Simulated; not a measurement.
The gradient vanishes at this geometry of C2H8Ge2 (drawn as [GeH3]/[CH]=[CH]/[GeH3]).

```xyz
12

Ge     2.1536    -0.0760     1.0447
C      0.2483    -0.1573     0.6026
C     -0.2483     0.1571    -0.6027
Ge    -2.1536     0.0761    -1.0447
H      2.6698    -1.4704     1.4807
H      2.9309     0.3989    -0.2064
H      2.3977     0.9096     2.2151
H     -0.4330    -0.4804     1.3998
H      0.4330     0.4802    -1.3999
H     -2.6692     1.4702    -1.4822
H     -2.9311    -0.3972     0.2069
H     -2.3982    -0.9107    -2.2141
```
Charge 0, spin multiplicity 1.

Q: Minimum or saddle, according to PBE/def2-TZVP, restricted?

A: Minimum. Modes (cm⁻¹): 92, 118, 136, 140, 178, 461, 468, 554, 568, 618, 728, 740, 785, 804, 842, 846, 855, 856, 996, 1148, 1263, 1570, 2069, 2074, 2076, 2077, 2090, 2092, 3037, 3045.
